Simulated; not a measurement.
Reaction (substitution at a C–C bond): `COC(=O)CC#N` + `[SiH3]S` → `N#CS[SiH3]` + `COC(C)=O`

Computed with an electronic-structure code on PBE0-D4/def2-TZVP structures; ΔE is electronic, products minus reactants. CCSD(T)/CBS is the MP2 limit (def2-TZVPP, def2-QZVPP) plus CCSD(T) − MP2 in def2-TZVPP, frozen cores. Functionals use def2-TZVPP. Each species was taken in one conformer, which may not be the lowest.

```csv
level,ΔE (kJ/mol)
revPBE-D4,-0.8
ωB97M-V,9.3
B2PLYP,5.1
r2SCAN,3.2
```

(1) What does CCSD(T)/CBS give? (Estimate.)

Largest T1 diagnostic among the species: 0.015.

## Answers

(1) The calculation gave: +7.9 kJ/mol. The listed levels differ from it by -8.7, 1.4, -2.8, -4.7 kJ/mol.

From PBE to PBE0 (25 % exact exchange), in def2-TZVPP and without D4, ΔE moves by +5.0 kJ/mol. At CCSD(T), def2-SVP lies +9.7 kJ/mol from the extrapolated value and def2-TZVPP +1.0 kJ/mol.

CCSD(T)/CBS has its own doubt, a few kJ/mol and more with outer-core shells, so smaller differences from it don't rank the levels.

Wall times of runs on species here: PBE0-D4/def2-TZVP vibrational analysis (4 runs), 28 s to 2.5 min each. They ran on 2 to 4 threads of various AMD EPYC, Arm Neoverse and Intel Xeon processors (where recorded), plus one NVIDIA H100 GPU for one of the runs. Some shared hosts and GPUs; development build.
